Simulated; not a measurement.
`c1coc(-c2ccc(-c3ccc(-c4ccc(-c5ccc(-c6ccc(-c7ccc(-c8ccco8)o7)o6)o5)o4)o3)o2)c1`. Charge 0, multiplicity 3. Geometry PBE-D4/def2-SVP, that of the neutral singlet; atoms count from 1.

Cartesian coordinates in Å:
```
C 3.769 9.906 -2.836
C 3.228 10.860 -3.667
O 2.038 10.430 -4.177
C 1.808 9.180 -3.667
C 0.598 8.523 -4.072
C -0.446 8.893 -4.910
C -1.363 7.807 -4.909
C -0.825 6.836 -4.071
C -1.286 5.536 -3.677
C -2.428 4.809 -4.002
C -2.335 3.577 -3.303
C -1.142 3.620 -2.589
C -0.499 2.693 -1.710
C 0.694 2.733 -0.996
C 0.784 1.500 -0.296
C -0.358 0.776 -0.624
C -0.842 -0.516 -0.250
C -1.990 -1.226 -0.588
C -1.914 -2.464 0.104
C -0.725 -2.440 0.825
C -0.106 -3.387 1.700
C 1.078 -3.384 2.429
C 1.133 -4.631 3.112
C -0.020 -5.323 2.761
C -0.541 -6.609 3.110
C -1.700 -7.286 2.747
C -1.662 -8.537 3.422
C -0.483 -8.551 4.156
C 0.110 -9.524 5.028
C 1.284 -9.548 5.766
C 1.305 -10.813 6.435
C 0.150 -11.464 6.065
O -0.582 -10.692 5.211
O 0.201 -7.379 3.968
O -0.775 -4.567 1.902
O -0.071 -1.255 0.611
O -1.139 1.503 -1.485
O -0.505 4.811 -2.817
O 0.369 7.274 -3.562
C 2.850 8.810 -2.831
H 4.716 9.980 -2.291
H 3.551 11.855 -3.987
H -0.526 9.840 -5.453
H -2.309 7.735 -5.456
H -3.232 5.137 -4.669
H -3.047 2.745 -3.309
H 1.405 3.565 -0.991
H 1.583 1.163 0.372
H -2.781 -0.876 -1.258
H -2.633 -3.289 0.089
H 1.809 -2.570 2.457
H 1.916 -4.995 3.785
H -2.474 -6.907 2.072
H -2.400 -9.344 3.387
H 2.031 -8.749 5.810
H 2.079 -11.194 7.110
H -0.279 -12.441 6.309
H 2.929 7.863 -2.288
```

Single mean-field runs in def2-SVP are fitted with def2-universal-jkfit. At PBE0-D4/def2-SVP a singlet of charge 0 lies 1.86 eV below the triplet at the same geometry.

**Question.** Estimate the Mulliken populations of the heavy atoms from the PBE0/def2-SVP orbitals of the program.

**Answer.** 
```
atom  charge (e)  spin (α − β)
  C1       -0.06         -0.03
  C2        0.13          0.05
  O3       -0.26          0.01
  C4        0.11         -0.05
  C5        0.18          0.12
  C6       -0.06         -0.07
  C7       -0.06          0.14
  C8        0.15         -0.08
  C9        0.16          0.21
 C10       -0.06         -0.09
 C11       -0.05          0.20
 C12        0.15         -0.04
 C13        0.16          0.26
 C14       -0.05         -0.01
 C15       -0.05          0.16
 C16        0.16          0.15
 C17        0.15          0.12
 C18       -0.05          0.18
 C19       -0.05         -0.03
 C20        0.16          0.26
 C21        0.16         -0.06
 C22       -0.06          0.20
 C23       -0.06         -0.09
 C24        0.16          0.19
 C25        0.15         -0.08
 C26       -0.06          0.13
 C27       -0.06         -0.06
 C28        0.19          0.11
 C29        0.11         -0.04
 C30       -0.06          0.06
 C31       -0.06         -0.02
 C32        0.13          0.05
 O33       -0.26          0.01
 O34       -0.28          0.01
 O35       -0.28          0.02
 O36       -0.29          0.04
 O37       -0.29          0.04
 O38       -0.27          0.03
 O39       -0.26          0.01
 C40       -0.06          0.07
```
Mulliken values depend strongly on the basis.

**Question.** Where does the spin sit?

**Answer.** Summed by element: C 1.89, O 0.16, H -0.05, of 2 unpaired in all. Largest on single atoms: C20 0.26, C13 0.26, C9 0.21.

**Question.** And the Mayer bond orders between heavy atoms (over 0.3, the first 40 of 47)?

**Answer.** C1–C2 1.55 (1.38 Å); C1–C40 1.22 (1.43 Å); C2–O3 1.10 (1.36 Å); O3–C4 1.15 (1.37 Å); C4–C5 1.10 (1.44 Å); C4–C40 1.48 (1.39 Å); C5–C6 1.44 (1.39 Å); C5–O39 1.12 (1.37 Å); C6–C7 1.25 (1.42 Å); C7–C8 1.45 (1.39 Å); C8–C9 1.11 (1.43 Å); C8–O39 1.10 (1.37 Å); C9–C10 1.41 (1.39 Å); C9–O38 1.10 (1.37 Å); C10–C11 1.30 (1.42 Å); C11–C12 1.31 (1.39 Å); C12–C13 1.22 (1.43 Å); C12–O38 1.10 (1.37 Å); C13–C14 1.27 (1.39 Å); C13–O37 1.08 (1.37 Å); C14–C15 1.38 (1.42 Å); C15–C16 1.23 (1.39 Å); C16–C17 1.29 (1.43 Å); C16–O37 1.07 (1.37 Å); C17–C18 1.23 (1.39 Å); C17–O36 1.07 (1.37 Å); C18–C19 1.37 (1.42 Å); C19–C20 1.28 (1.39 Å); C20–C21 1.21 (1.43 Å); C20–O36 1.09 (1.37 Å); C21–C22 1.33 (1.39 Å); C21–O35 1.09 (1.37 Å); C22–C23 1.27 (1.42 Å); C23–C24 1.38 (1.39 Å); C24–C25 1.13 (1.43 Å); C24–O35 1.11 (1.37 Å); C25–C26 1.42 (1.39 Å); C25–O34 1.11 (1.37 Å); C26–C27 1.23 (1.42 Å); C27–C28 1.45 (1.39 Å).
